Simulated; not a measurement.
Calculated with an electronic-structure code (gas phase, PBE0-D4/def2-TZVP geometries, no zero-point term in ΔE). CCSD(T)/CBS is the MP2 limit (def2-TZVPP, def2-QZVPP) plus CCSD(T) − MP2 in def2-TZVPP, frozen cores. def2 core potentials past Kr. For Sn outer-core shells are correlated without core-valence functions, which leaves a few kJ/mol of doubt a bond. One conformer a species, not always the lowest.

`C[O][SnH2][F]` + `N[SiH2]CCl` → `CN[SiH2]CCl` + `[OH][SnH2][F]`  (substitution at a C–O bond)

```json
{"species": "`C[O][SnH2][F]`", "CCSD(T)/CBS(def2) energy (Eh)": "-430.07156"}
{"species": "`N[SiH2]CCl`", "CCSD(T)/CBS(def2) energy (Eh)": "-845.25405"}
{"species": "`CN[SiH2]CCl`", "CCSD(T)/CBS(def2) energy (Eh)": "-884.49951"}
{"species": "`[OH][SnH2][F]`", "CCSD(T)/CBS(def2) energy (Eh)": "-390.83308"}
```

Question: Work out ΔE.

Answer: ΔE = (-884.49951) + (-390.83308) − (-430.07156) − (-845.25405) = -0.00698 Eh = -18.3 kJ/mol.

Largest T1 diagnostic among the species: 0.014.

In def2-TZVPP, CCSD(T) changes the Hartree–Fock value by −5.5 kJ/mol (the triples alone add −0.2 kJ/mol) and MP2 changes it by −8.2 kJ/mol.

Wall-clock times of runs on species here: CCSD(T)/def2-TZVPP single point (4 runs), 4.6 s to 4.4 min each. They ran on 2 to 4 threads of various AMD EPYC, Arm Neoverse and Intel Xeon processors (where recorded), plus one NVIDIA H100 GPU for one of the runs. Some shared hosts and GPUs; development build.
